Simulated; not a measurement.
Cn, configuration [Rn] 5f14 6d10 7s2 (a chosen configuration; the ground configuration is not known). All-electron calculation, Dirac Kohn-Sham, PBE, spin-unpolarised, spherical densities, finite nucleus; Fermi nuclear charge, rms radius 6.07 fm (estimated from 0.836 A^(1/3) + 0.57 fm). Program: a radial shooting solver on a logarithmic mesh with Libxc functionals.

Radial electron density D(r) = 4 pi r^2 rho(r):

```
   r/bohr * D(r) (the largest magnitude, 227, reaches the edge; | marks zero)
 0.001328 |                      *
 0.001814 |                             *
 0.002478 |                                     *
 0.003386 |                                           *
 0.004588 |                                                *
 0.006268 |                                                *
 0.008564 |                                             *
   0.0117 |                                         *
  0.01598 |                                         *
  0.02184 |                                                *
  0.02983 |                                                      *
  0.04043 |                                                  *
  0.05523 |                                             *
  0.07546 |                                                    *
   0.1031 |                                                    *
   0.1408 |                                       *
   0.1924 |                                          *
   0.2628 |                                    *
   0.3562 |                   *
   0.4866 |                 *
   0.6648 |             *
   0.9083 |      *
    1.241 |   *
    1.695 | *
    2.316 |*
    3.139 *
    4.288 *
    5.858 *
    8.003 *
```

D(r) has 5 maxima, at r = 0.00556, 0.0308, 0.0893, 0.212, 0.487 bohr, and minima at 0.0134, 0.0539, 0.154, 0.415 bohr, inside which lie 2.25, 10.52, 30.34, 63.64 electrons.

Run time: the run behind this took 0.2 s on one thread (processor not recorded).
